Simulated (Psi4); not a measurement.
Psi4 was given this input:
```
memory 2 GB

molecule mol {
0 2
  O     1.133934   -0.595474    0.060069
  C    -0.172049    0.046248   -0.010546
  O    -0.117490    1.273465    0.033117
  O    -1.108087   -0.728969   -0.101257
  H     1.765446    0.130336    0.127853
}

set basis 6-31g**
set reference uks

energy('b3lyp')
print_variables()
```

**Question.** What does this run give for the number of basis functions, total energy, dipole moment, <S^2>?

**Answer.** 
The number of basis functions is 65. The total energy is -528.619406 Ry and the dipole moment is 1.90 D. The <S^2> is 0.758.

These values belong to the state on which the SCF converged, which isn't shown to be the lowest.
